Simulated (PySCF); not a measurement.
One ligand changed at a time: L-Au-X. All species are isolated molecules in the gas phase. One relaxed conformer stands for each flexible species; it need not be the lowest. Multiplicities are imposed; where one is given, others were not computed. In the def2 sets, heavy atoms carry core potentials. All members: neutral, multiplicity 1. Level: B3LYP-D3(BJ)/def2-TZVP // PBE-D3(BJ)/def2-SVP (PySCF), beside PBE-D3(BJ)/def2-TZVP // PBE-D3(BJ)/def2-SVP (PySCF) at the same geometries. B3LYP has the VWN-RPA correlation part, as in Gaussian.  Orbital energies are measured against the vacuum level.

| species | LUMO, PBE (eV) | LUMO, B3LYP-D3(BJ) (eV) |
|---|---|---|
| [Au(CO)(CN)] | -3.95 | -3.30 |
| [Au(CO)(H)] | -3.19 | -2.50 |
| [Au(H2O)(CN)] | -2.60 | -2.08 |
| [Au(H2O)(F)] | -2.59 | withheld |
| [Au(H2O)(OH)] | -2.20 | -1.65 |
| [Au(H2O)(H)] | -1.76 | -1.27 |

Problem. Fit y = a + b·x, y being the LUMO at the first level, to the 5 complete rows by least squares, with x = the PBE value in eV. Give a, b and the rms residual, and predict the withheld value.

Solution. Means of the 5 rows: x̄ = -2.74, ȳ = -2.16 eV. Σ(x − x̄)² = 2.9382 and Σ(x − x̄)(y − ȳ) = 2.6912, so b = 0.916 and a = ȳ − b·x̄ = 0.350 eV. The rms residual is 0.042 eV. At x = -2.59 the line gives -2.02 eV. The run for [Au(H2O)(F)] gave -2.00 eV, so the line is off by 0.02 eV, within twice the rms residual.

Codes: PySCF.
